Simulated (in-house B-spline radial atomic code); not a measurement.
Ionisation energies along the 16-electron series, configuration 1s2 2s2 2p6 3s2 3p1/2(2) 3p3/2(2), as differences of self-consistent energies. Dirac energy differences include first-order Breit, QED and recoil terms. NIST's values go from ground level to ground level; the uncertainty of those that are theory runs from under 0.1 % in few-electron ions to several per cent in heavy many-electron ones. Computed with an all-electron radial atomic-structure program (B-spline basis): Dirac-Hartree-Fock, jj configuration that fills j = l - 1/2 first, finite nuclei.

A number in brackets counts the electrons of a j subshell.

```
  ion         configuration after  ionisation energy (eV)  IE/(q+1)² (eV)  -ε less Coulomb ΔSCF (eV)  Breit and QED recoil part (eV)  tabulated value (eV)  computed minus tabulated (eV)
Th74+  [Ne] 3s2 3p1/2(2) 3p3/2(1)                  9533.0          1.6948                    0.79881                         -12.463                  9540                             -7
Pa75+  [Ne] 3s2 3p1/2(2) 3p3/2(1)                       ?               ?                          ?                               ?                     ?                              ?
 U76+  [Ne] 3s2 3p1/2(2) 3p3/2(1)                 10040.0          1.6934                    0.80139                         -13.456                 10040                              0
Np77+  [Ne] 3s2 3p1/2(2) 3p3/2(1)                 10298.8          1.6928                    0.80268                         -13.972                 10300                             -1
Pu78+  [Ne] 3s2 3p1/2(2) 3p3/2(1)                       ?               ?                          ?                               ?                     ?                              ?
Am79+  [Ne] 3s2 3p1/2(2) 3p3/2(1)                 10827.2          1.6917                    0.80525                         -15.045                 10830                             -3
Cm80+  [Ne] 3s2 3p1/2(2) 3p3/2(1)                 11096.7          1.6913                    0.80652                         -15.602                 11100                             -3
Bk81+  [Ne] 3s2 3p1/2(2) 3p3/2(1)                 11369.8          1.6909                    0.80778                         -16.174                 11380                            -10
Cf82+  [Ne] 3s2 3p1/2(2) 3p3/2(1)                 11646.6          1.6906                    0.80904                          -16.76                 11650                             -3
Es83+  [Ne] 3s2 3p1/2(2) 3p3/2(1)                 11927.0          1.6903                    0.81029                         -17.361                 11930                             -3
Fm84+  [Ne] 3s2 3p1/2(2) 3p3/2(1)                       ?               ?                          ?                               ?                     ?                              ?
Md85+  [Ne] 3s2 3p1/2(2) 3p3/2(1)                 12498.7          1.6899                    0.81274                         -18.608                 12500                             -1
```

Problem. Fill in the row of Pa75+.

Solution. ionisation energy (eV): 9784.7; IE/(q+1)² (eV): 1.694; -ε less Coulomb ΔSCF (eV): 0.8001; Breit and QED recoil part (eV): -12.953; tabulated value (eV): 9790; computed minus tabulated (eV): -5.

Problem. Fill in the row of Pu78+.

Solution. ionisation energy (eV): 10561.2; IE/(q+1)² (eV): 1.6922; -ε less Coulomb ΔSCF (eV): 0.80397; Breit and QED recoil part (eV): -14.501; tabulated value (eV): 10570; computed minus tabulated (eV): -9.

Problem. Fill in the row of Fm84+.

Solution. ionisation energy (eV): 12211.0; IE/(q+1)² (eV): 1.6901; -ε less Coulomb ΔSCF (eV): 0.81152; Breit and QED recoil part (eV): -17.977; tabulated value (eV): 12220; computed minus tabulated (eV): -9.

Timing: 24 timed runs behind this took 0.14 to 0.24 s of wall time each (median 0.19 s), on one thread (processor not recorded).
